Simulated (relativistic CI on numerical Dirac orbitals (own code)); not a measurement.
**Cf70+: sensitivity of the levels to the model**

Base calculation: Dirac-Coulomb-Breit CI, separate exchange-only KLI orbitals for each configuration, a model potential for QED, unscaled Slater integrals.

Configuration list (outside the closed core [Ne]): 3s²3p⁶3d¹⁰, 3s²3p⁶3d⁹4s, 3s²3p⁶3d⁹4p, 3s²3p⁶3d⁹4d, 3s²3p⁵3d¹⁰4s, 3s²3p⁶3d⁹4f, 3s²3p⁶3d⁸4s², 3s²3p⁵3d¹⁰4p, 3s²3p⁶3d⁸4s4p, 3s²3p⁵3d¹⁰4d, 3s²3p⁶3d⁹5s, 3s²3p⁶3d⁸4s4d, 3s²3p⁶3d⁸4p², 3s²3p⁵3d¹⁰4f, 3s3p⁶3d¹⁰4s, 3s²3p⁵3d⁹4s², 3s²3p⁶3d⁹5p, 3s²3p⁶3d⁸4p4d, 3s²3p⁶3d⁹5d, 3s²3p⁵3d⁹4s4p, 3s²3p⁶3d⁹5f, 3s3p⁶3d¹⁰4p, 3s²3p⁶3d⁹5g, 3s²3p⁶3d⁸4d², 3s²3p⁵3d⁹4s4d, 3s²3p⁵3d⁹4p², 3s3p⁶3d¹⁰4d, 3s²3p⁴3d¹⁰4s², 3s3p⁶3d⁹4s², 3s²3p⁵3d¹⁰5s, 3s²3p⁶3d⁹6s, 3s²3p⁵3d⁹4p4d, 3s²3p⁶3d⁹6p, 3s3p⁶3d¹⁰4f, 3s²3p⁵3d¹⁰5p, 3s²3p⁶3d⁹6d. Levels of other configurations are missing.

Variants: (1) Breit term removed; (2) one mean potential for all configurations. Shifts of the energy above 3s²3p⁶3d¹⁰ ¹S0, in eV, for the lowest level and the first level of each name with at least 55 % of one term (blank where a level changes its place among those of its configuration and J or its character, or is not in the variant):

| Level | Base | Δ(1) | Δ(2) |
| --- | --- | --- | --- |
| 3s²3p⁶3d¹⁰ ¹S0 | 0.00 | 0.00 | 0.00 |
| 3s²3p⁶3d⁹4s ³D3 | 3086.83 | +2.82 | -1.00 |
| 3s²3p⁶3d⁹4s ¹D2 | 3089.86 | +2.60 | -1.00 |
| 3s²3p⁶3d⁹4s ³D1 | 3341.71 | +6.68 | -0.93 |
| 3s²3p⁶3d⁹4s ³D2 | 3343.39 | +6.96 | -0.93 |
| 3s²3p⁶3d⁹4p ³F°2 | 3503.84 | +3.33 | -0.95 |
| 3s²3p⁶3d⁹4p ³F°4 | 3711.94 | +3.74 | -0.96 |
| 3s²3p⁶3d⁹4p ¹P°1 | 3715.97 | +3.20 | -0.99 |
| 3s²3p⁶3d⁹4p ³D°3 | 3719.75 | +3.30 | -0.97 |
| 3s²3p⁵3d¹⁰4s ³P°2 | 3910.27 | +9.03 | -1.58 |
| 3s²3p⁵3d¹⁰4s ¹P°1 | 3915.59 | +9.05 | -1.57 |
| 3s²3p⁶3d⁹4p ³P°0 | 3962.61 | +6.94 | -0.89 |
| 3s²3p⁶3d⁹4d ¹P1 | 4028.48 | +6.38 | -1.11 |
| 3s²3p⁶3d⁹4d ³G5 | 4031.04 | +6.82 | -1.11 |
| 3s²3p⁶3d⁹4d ³D3 | 4037.43 | +6.02 | -1.12 |
| 3s²3p⁶3d⁹4d ³F4 | 4040.20 | +6.11 | -1.12 |
| 3s²3p⁶3d⁹4d ³P0 | 4076.71 | +5.29 | -0.76 |
| 3s²3p⁶3d⁹4d ³G3 | 4194.23 | +9.16 | -1.06 |
| 3s²3p⁶3d⁹4d ³F2 | 4203.62 | +8.47 | -1.07 |
| 3s²3p⁶3d⁹4d ¹S0 | 4247.46 | +7.67 | -0.34 |
| 3s²3p⁶3d⁹4f ³P°0 | 4255.30 | +4.89 | -1.66 |
| 3s²3p⁶3d⁹4f ³P°1 | 4260.94 | +5.82 | -1.65 |

At this charge energies of transitions that change n are usually good to better than 1 %, and those within a shell (Δn = 0) to a few per cent.

Ionisation energy from the two ground configurations alone: base 8725.94 eV; Breit term removed 8735.27 eV. The NIST ASD value (theoretical) is 8730 eV.

LS names give the leading component of a level, which can be under half, so a name can repeat, a term be missing and a line seem to break the LS rules.

Run times: 3 timed runs behind this took 2.7 to 4.8 s of wall time each, on one thread (processor not recorded).
